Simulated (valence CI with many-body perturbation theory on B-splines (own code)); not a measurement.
At XV: key properties

Method: valence CI with perturbative core correlation (CI+MBPT): three valence electrons over a frozen Dirac-Fock core [Xe] 4f14, radial functions for each j: 7 s, 7 p, 8 d, 6 f, 4 g, 1 h, with the one-electron correlation potential Σ1, the two-electron term Σ2, the three-electron term Σ3, Breit, model QED; selected CI, second order for the rest, scaled by the run's own slope (own B-spline code, finite nucleus).

No measured spectrum was set against this ion. As an estimate, terms of the open shell hold to 2 to 4 % of their energy, and close levels can change places. Excitations out of the core, of the other parity, are not computed and may begin above about 58.9 eV (a cautious bound); beyond it only levels of the ground parity were kept, without lifetimes.

Levels are named by their leading jj configuration (3d3/2^4 stands for four electrons in 3d with j = 3/2), which in mixed levels can hold well under half, so a name can repeat and another be missing.

Rates and lifetimes use the calculated energies. Strong lines usually hold to 10 to 20 %, long lifetimes can be off by a factor of two.

Question: What is the ground level?

Answer: (5d3/2^3) J=3/2, composition 60 % 5d3 4F + 30 % 5d3 2D + 7 % 5d3 2P, g = 0.627.

Question: Name the longest-lived excited levels whose lifetime is computed, and their main decay.

Answer: (5d3/2^2 5d5/2) J=9/2 at 47226 cm⁻¹ lives 4.98 s, mostly by M1 to (5d3/2^2 5d5/2) J=7/2.

Question: What is the ionisation energy?

Answer: 287.78 eV; NIST lists 287 ± 3 eV (theoretical).

Question: How well does LS coupling describe the low levels?

Answer: Among the lowest 20 levels the leading LS term, summed over configurations, holds 62 % on average. For single configurations the figures are 62 % in LS and 89 % in jj coupling. Terms mix most in the J = 3/2 level at 89381 cm⁻¹, where the leading one holds 41 %.

Time and hardware: the calculation behind this needed 98 s on one thread of Intel Xeon at 2.3 GHz. The host was shared with other jobs, which can slow a run.
